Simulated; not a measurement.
`B[CH2][Zn][NH2]` + CH₄ → `B[CH2][Zn][CH3]` + NH₃  (formal exchange of groups at a Zn–N bond)

Isolated molecules relaxed with PBE0-D4/def2-TZVP; ΔE leaves out vibrations. CBS: MP2 limit from def2 TZ/QZ plus the TZ coupled-cluster correction, frozen cores. This one scheme is used for every species. Functionals use def2-TZVPP. B3LYP here is the variant with VWN-RPA as its local correlation; programs differ in this. Scalar relativity is left out up to krypton. One conformer a species, not always the lowest.

Is it downhill or uphill in electronic energy at CCSD(T)/CBS, and by how much? (Estimate.)

The program gave: Uphill: ΔE = +36.0 kJ/mol.

What do these levels give: PBE-D4, ωB97X-V, PBE, r2SCAN, PBE0, B3LYP, MP2/def2-TZVPP, CCSD/def2-TZVPP, HF/def2-QZVPP, MP2/def2-QZVPP, SCS-MP2/def2-QZVPP, CCSD/CBS(def2)? (Best estimate.)

Computed: PBE-D4 34.0, ωB97X-V 37.4, PBE 34.1, r2SCAN 38.3, PBE0 33.2, B3LYP 37.4, MP2/def2-TZVPP 38.2, CCSD/def2-TZVPP 36.7, HF/def2-QZVPP 41.2, MP2/def2-QZVPP 38.2, SCS-MP2/def2-QZVPP 39.6, CCSD/CBS(def2) 36.1 kJ/mol.

Largest T1 diagnostic among the species: 0.014.

Wall times of runs on species here (4 to 11 atoms): CCSD(T)/def2-TZVPP single point (2 runs), 0.55 to 1.6 s each on 2 threads; PBE0-D4/def2-TZVP relaxation (4 runs), 0.85 s to 2.1 min each on 2 to 4 threads. They ran on various AMD EPYC, Arm Neoverse and Intel Xeon processors (where recorded). Some hosts were shared, and the program was a development build.
